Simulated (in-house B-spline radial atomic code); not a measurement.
## Ionising the plutonium ion Pu³⁺ with different functionals

Computed with an all-electron radial atomic-structure program (B-spline basis): four-component Dirac-Coulomb Hamiltonian, Fermi nucleus of rms radius 5.8948 fm, spin-restricted, spherical fractional occupations for the functionals. The ionisation energy is the difference of two self-consistent energies, [Rn] 5f5 → [Rn] 5f4, without Breit or QED terms; ε is the level of the shell that loses the electron (mean over j). The electron is taken from both j subshells in proportion to 2j + 1, so the result is a j average, not the step between ground levels.

Hybrids are left out here: with spherical fractional occupations of an open shell their exact exchange keeps a self-interaction that integer-occupation calculations don't have.

```tsv
method	rung	ΔSCF (eV)	-ε(5f) (eV)
LDA VWN5	LDA	35.61	28.38
relativistic LDA	LDA	35.77	28.53
LDA PW92	LDA	35.60	28.37
LDA exchange-only	LDA	?	?
PBE	GGA	35.35	28.12
PBEsol	GGA	35.39	28.15
BLYP	GGA	35.13	27.92
RPBE	GGA	35.30	28.07
PW91	GGA	35.42	28.19
BP86	GGA	35.44	28.21
AM05	GGA	35.40	28.16
OLYP	GGA	?	?
```

Question: What does OLYP give?

Answer: ΔSCF 35.63 eV, and -ε(5f) = 28.35 eV.

Question: What does LDA exchange-only give?

Answer: ΔSCF 33.91 eV, and -ε(5f) = 26.74 eV.

Question: How do they compare with the NIST value?

Answer: NIST lists 35.0 eV ± 0.4 (semi-empirical, ground level to ground level). Errors run from -1.09 to +0.77 eV; BLYP is closest (+0.13 eV), though others lie within the uncertainty of it, and part of that can be cancellation, since the calculations leave out Breit-QED terms, spin polarisation, the choice among j levels, multiplet and fine-structure energies.

Run times: 12 timed runs behind this took 2.9 to 3.4 s of wall time each (median 3 s), on one thread (processor not recorded).
